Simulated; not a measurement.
The numbers below are computed, except where a source is named.
V3+, configuration [Ar] 3d2.

Code: a radial shooting solver on a logarithmic mesh with Libxc functionals. Model: scalar-relativistic Kohn-Sham, r2SCAN, spin-polarised, spherical densities, finite nucleus; open shells are filled with parallel spins first; meta-GGA in the generalised Kohn-Sham scheme; Fermi nuclear charge, rms radius 3.6002 fm.

Energy parts (eV):
part                      energy
total                 -25779.623
kinetic                26021.464
electron-nucleus      -60675.252
Hartree                10085.080
exchange-correlation   -1210.916

Orbitals (lengths in bohr, moments of r in powers of bohr; <r^-3> diverges for s and p1/2):
| orbital | occ. | eigenvalue (eV) | <r^2> | <r> | <r^-3> |
|---|---|---|---|---|---|
| 1s up | 1 | -5420.265 | 0.005941 | 0.06645 | - |
| 1s down | 1 | -5420.289 | 0.005941 | 0.06645 | - |
| 2s up | 1 | -645.7665 | 0.1119 | 0.3076 | - |
| 2s down | 1 | -644.6920 | 0.1115 | 0.3072 | - |
| 2p up | 3 | -543.5614 | 0.09252 | 0.2740 | 310.6 |
| 2p down | 3 | -542.7359 | 0.09217 | 0.2735 | 311.5 |
| 3s up | 1 | -107.4383 | 1.008 | 0.9368 | - |
| 3s down | 1 | -104.4976 | 1.014 | 0.9394 | - |
| 3p up | 3 | -79.7804 | 1.152 | 0.9928 | 37.80 |
| 3p down | 3 | -76.8404 | 1.159 | 0.9957 | 37.42 |
| 3d up | 2 | -37.7288 | 1.682 | 1.167 | 3.241 |
| 3d down | 0 | -34.6408 | 1.703 | 1.171 | 3.237 |
| 4s up | 0 | -26.9953 | 7.139 | 2.517 | - |
| 4p up | 0 | -20.9659 | 9.414 | 2.887 | 5.063 |

The highest occupied level is 3d up at -37.729 eV. The density falls to 0.001 e/bohr^3 at r = 2.77 bohr.

Cost: the calculation behind this took 0.12 s of wall time on one thread (processor not recorded).
